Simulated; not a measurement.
Values are calculated unless marked as measured or tabulated.
Question: These are the eigenvalues of the occupied orbitals of an atom or ion with whole-number occupations (eV). Code: a radial shooting solver on a logarithmic mesh with Libxc functionals. Model: scalar-relativistic Kohn-Sham, PBEsol, spin-unpolarised, spherical densities, finite nucleus; Fermi nuclear charge, rms radius of each element as measured or else 0.836 A^(1/3) + 0.57 fm.

| orbital | eigenvalue |
|---|---|
| 1s | -112210.6 |
| 2s | -22698.32 |
| 2p | -19390.12 |
| 3s | -7370.132 |
| 3p | -6440.508 |
| 3d | -5620.951 |
| 4s | -3292.088 |
| 4p | -2954.969 |
| 4d | -2631.488 |
| 5d | -1539.964 |

Which element is it, and in what charge state? The configuration may be excited.

Answer: Z = 90, thorium, charge +47: Th47+ in [Ar] 3d10 4s2 4p4 4d7 5d2. The list shows which subshells hold electrons but not how many an open one holds; the 1s level, -4123.7 hartree, gives Z - s = 90.8 by -(Z - s)^2/2, which with screening and relativity narrows Z to a few neighbours, and the depths of the outer levels then fix element, charge and occupations together.

Time and hardware: the calculation behind this took 0.16 s of wall time on one thread (processor not recorded).
